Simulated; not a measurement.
The aim was a calculation of H$_{3}$ClSi, charge +1, doublet, geometry from GFN2-xTB (a state made from the parent by changing its charge; the spin is typed, not shown lowest) with PBE/STO-3G run with an electronic-structure code.

The program was given this input:
Input:
```yaml
crystal:
  periodic: [false, false, false]
  atoms:
    - {symbol: Si, position_ang: [-0.93496695, 0.03320491, -0.07857988]}
    - {symbol: Cl, position_ang: [1.03508754, 0.00290674, 0.07645543]}
    - {symbol: H, position_ang: [-1.40614711, -1.17128360, -0.87113424]}
    - {symbol: H, position_ang: [-1.54526200, 1.29628508, -0.45969917]}
    - {symbol: H, position_ang: [-1.55554165, -0.63928486, 1.13120947]}
basis:
  gaussian:
    orbitals: STO-3G
hamiltonian:
  xc: pbe
total_charge: 1
magnetization: {spin_polarized: true, initial_magnetization: 1}
accuracy: tight
```

Output, abridged:

```
Error: YAML parse error: error: line 16 column 1: unknown variant `tight`, expected one of low, medium, high
  --> <input>:16:1
   |
14 | total_charge: 1
15 | magnetization: {spin_polarized: true, initial_magnetization: 1}
16 | accuracy: tight
   | ^ unknown variant `tight`, expected one of low, medium, high
```

Problem. Why isn't this the intended calculation, and what should change?

Solution. accuracy has a value that isn't offered. The program stops before any SCF cycle: `Error: YAML parse error: error: line 16 column 1: unknown variant 'tight', expected one of low, medium, high`. Mend: low, medium or high.
```diff
 magnetization: {spin_polarized: true, initial_magnetization: 1}
-accuracy: tight
```
The mended run converges to -742.41945 Eh.
